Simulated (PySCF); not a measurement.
C$_{3}$H$_{3}$ (SMILES C#C[CH2]), doublet, geometry from GFN2-xTB.

Input for PySCF:
```python
from pyscf import gto, scf, dft

mol = gto.Mole()
mol.atom = '''
    C     1.30815180   -0.19129891    0.14654059
    C     0.10901014   -0.01594121    0.01221143
    C    -1.22056561    0.17849066   -0.13672909
    H     2.33913641   -0.34206600    0.26203260
    H    -1.59247811    1.02636034   -0.68281534
    H    -1.92623626   -0.51179755    0.28864513
'''
mol.basis = 'sto-3g'
mol.spin = 1
mol.verbose = 4
mol.build()

mf = dft.UKS(mol)
mf.xc = 'revpbe'
mf = mf.density_fit(auxbasis='def2-universal-jkfit')
mf.kernel()
```

### Question
What is the computed number of basis functions (DF-REVPBE/STO-3G in PySCF)?

### Answer
18

### Question
Predict the HOMO energy from DF-REVPBE/STO-3G.

### Answer
-2.93 eV

### Question
Give the nuclear repulsion energy at this geometry.

### Answer
53.8288 Eh

The HOMO energy belongs to the state on which the SCF converged, which isn't shown to be the lowest. The number of basis functions and the nuclear repulsion energy don't depend on that state.
